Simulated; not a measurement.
Values are calculated unless marked as measured or tabulated.
Ne3+, configuration [He] 2s2 2p3. Code: a radial shooting solver on a logarithmic mesh with Libxc functionals. Model: scalar-relativistic Kohn-Sham, r2SCAN, spin-polarised, spherical densities, finite nucleus; open shells are filled with parallel spins first; meta-GGA in the generalised Kohn-Sham scheme; Fermi nuclear charge, rms radius 3.0055 fm.

Normalised radial functions P(r) = r R(r), r in bohr:

```
   r/bohr * 2s down (the largest magnitude, 1.15, reaches the edge; | marks zero)
  0.01525                             |    *
  0.01863                             |     *
  0.02275                             |      *
  0.02801                             |       *
  0.03421                             |        *
  0.04179                             |         *
  0.05104                             |          *
  0.06234                             |           *
  0.07676                             |           *
  0.09375                             |           *
   0.1145                             |          *
   0.1399                             |        *
   0.1722                             |    *
   0.2103                             |*
   0.2569                        *    |
   0.3138                  *          |
   0.3863           *                 |
   0.4718      *                      |
   0.5763  *                          |
   0.7039  *                          |
   0.8667     *                       |
    1.059         *                   |
    1.293               *             |
    1.579                     *       |
    1.944                         *   |
    2.375                           * |
      2.9                             *
```

2s down: eigenvalue -98.184 eV, 1 radial node at r = 0.216 bohr, <r> = 0.813 bohr, 90 % of the charge inside 1.28 bohr.

The run behind this took 0.12 s of wall time on one thread (processor not recorded).
